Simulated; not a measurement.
All-electron atom: Bk78+ in [Ar] 3d1.

Calculated with a radial shooting solver on a logarithmic mesh with Libxc functionals: Dirac Kohn-Sham, XLYP, spin-unpolarised, spherical densities, finite nucleus; open shells are shared between the two j in proportion to 2j + 1; Fermi nuclear charge, rms radius 5.82 fm (estimated from 0.836 A^(1/3) + 0.57 fm).

Energy parts (eV):
total: -670373.34
kinetic: 889503.83
electron-nucleus: -1615218.10
Hartree: 62799.52
exchange-correlation: -7458.59

Orbitals (lengths in bohr, moments of r in powers of bohr):
| orbital | occ. | eigenvalue (eV) | <r^2> | <r^4> |
|---|---|---|---|---|
| 1s1/2 | 2 | -138649.2 | 0.0002248 | 1.472e-07 |
| 2s1/2 | 2 | -31853.43 | 0.003234 | 0.00001875 |
| 2p1/2 | 2 | -31098.76 | 0.002194 | 0.00001047 |
| 2p3/2 | 4 | -26031.57 | 0.003310 | 0.00002135 |
| 3s1/2 | 2 | -12416.43 | 0.01916 | 0.0005490 |
| 3p1/2 | 2 | -12122.43 | 0.01687 | 0.0004465 |
| 3p3/2 | 4 | -10778.25 | 0.02162 | 0.0007142 |
| 3d3/2 | 0.4 | -10394.38 | 0.01559 | 0.0004088 |
| 3d5/2 | 0.6 | -10113.18 | 0.01681 | 0.0004664 |

The highest occupied level is 3d5/2 at -10113.2 eV. The electron density at the nucleus is 9.39e+06 e/bohr^3. For comparison, the ionisation energy in NIST's Atomic Spectra Database is 10480 eV (theoretical). In exact Kohn-Sham theory the highest level is minus the ionisation energy, but local and semilocal functionals leave it too shallow, through self-interaction and a potential that decays too fast; potentials with the right tail come closer.

Beside tabulated values, note that spin-unpolarised runs miss the spin-polarisation part of the exchange energy of open shells.

Run time: the calculation behind this needed 0.06 s of wall time on one thread (processor not recorded).
